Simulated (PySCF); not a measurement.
Orbital picture of At₂⁺

PBE0 at R = 2.796 Å; At cc-pVDZ-PP with ECP60; scalar-relativistic core potentials (PySCF 2.14). State: ²Πg (doublet), unpaired electrons π ↑. Only the outer orbitals are listed.

```tsv
spin	orbital	occ.	ε (eV)	main shells (%)
α	σg	1	-29.06	97 s
α	σu	1	-27.12	99 s
α	σg	1	-16.47	95 p
α	πu	1	-15.17	99 p
α	πu	1	-14.55	99 p
α	πg	1	-13.58	100 p
α	πg	1	-12.92	100 p
α	σu	0	-9.62	98 p
α	σg	0	1.14	58 d, 23 s, 19 p
α	πu	0	1.34	95 d
β	σg	1	-28.63	96 s
β	σu	1	-26.56	100 s
β	σg	1	-16.28	95 p
β	πu	1	-14.38	99 p
β	πu	1	-14.02	99 p
β	πg	1	-12.71	100 p
β	πg	0	-11.14	100 p
β	σu	0	-9.40	97 p
β	σg	0	1.40	60 d, 23 p, 17 s
```

Task: Which are the highest filled and the lowest empty level, where do they sit, and how wide is the gap?

Result: Highest filled β πg at -12.71 eV (in %: 100 p); lowest empty β πg at -11.14 eV (in %: 100 p); the gap at PBE0 is 1.57 eV. Both belong to one degenerate shell, split only by its one-sided filling, so this is no excitation gap.

```
bond order (Mayer)             : 1.54
⟨S²⟩                           : 0.752
polarisability along the bond  : 114.7 bohr³
polarisability across the bond : 33.2 bohr³
```

These are scalar-relativistic numbers at best; spin–orbit coupling would shift them, the dissociation energy most. The state was picked by a PBE0 search and need not be the measured ground state.
